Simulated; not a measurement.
Reactions of `C=C=[C](F)[SnH3]`.

Calculated with an electronic-structure code (gas phase, PBE0-D4/def2-TZVP geometries, no zero-point term in ΔE). CCSD(T)/CBS adds triple-zeta CCSD(T) − MP2 to the extrapolated MP2 energy (def2 sets, frozen cores). This one scheme is used for every species. DFT in def2-TZVPP. Elements past krypton have def2 core potentials. For Se, Sn outer-core shells are correlated without core-valence functions, which leaves a few kJ/mol of doubt a bond. Scalar relativity is left out up to krypton. Each species was taken in one conformer, which may not be the lowest.

```
                                                            reaction  CCSD(T)/CBS(def2) (kcal/mol)
                `C=C=[C](F)[SnH3]` + H₂Se → `[SeH][SnH3]` + `C=C=CF`                         -21.6
                  `C=C=[C](F)[SnH3]` + H₂S → `[SH][SnH3]` + `C=C=CF`                         -16.8
             `C=C=[C](F)[SnH3]` + `CBF` → `[F][SnH3]` + `C=C=C(F)BC`                             ?
            `C=C=[C](F)[SnH3]` + `C#CN` → `C#C[NH][SnH3]` + `C=C=CF`                          -4.5
    `C=C=[C](F)[SnH3]` + `[AlH2][SH]` → `[AlH2][S][SnH3]` + `C=C=CF`                         -19.5
               `C=C=[C](F)[SnH3]` + `OBO` → `OB[O][SnH3]` + `C=C=CF`                         -10.3
       `C=C=[C](F)[SnH3]` + `N[SiH3]` → `C=C=C(F)N[SiH3]` + `[SnH4]`                           6.5
`C=C=[C](F)[SnH3]` + `C#CC(O)Cl` → `C#C[CH](Cl)[SnH3]` + `C=C=C(O)F`                             ?
          `C=C=[C](F)[SnH3]` + `CC=N` → `N=[CH][SnH3]` + `C=C=C(C)F`                             ?
```

**Question.** Fill in the missing values. (Estimate.)

**Answer.** The calculation gave: `C=C=[C](F)[SnH3]` + `CBF` → `[F][SnH3]` + `C=C=C(F)BC`: +9.9 kcal/mol; `C=C=[C](F)[SnH3]` + `C#CC(O)Cl` → `C#C[CH](Cl)[SnH3]` + `C=C=C(O)F`: -2.3 kcal/mol; `C=C=[C](F)[SnH3]` + `CC=N` → `N=[CH][SnH3]` + `C=C=C(C)F`: +3.9 kcal/mol.

Largest T1 diagnostic: 0.014, for `OB[O][SnH3]`.

Wall times of runs on species here (3 to 12 atoms): PBE0-D4/def2-TZVPP single point (24 runs), 0.25 to 4.9 s each; PBE0-D4/def2-TZVP relaxation (24 runs), 0.6 to 66 s each; CCSD(T)/def2-TZVPP single point (24 runs), 0.3 s to 5.9 min each; PBE0-D4/def2-TZVP vibrational analysis (18 runs), 2.9 s to 2.9 min each. They ran on 2 to 4 threads of various AMD EPYC and Arm Neoverse processors (where recorded). Some hosts were shared with other jobs. The program was a development build.
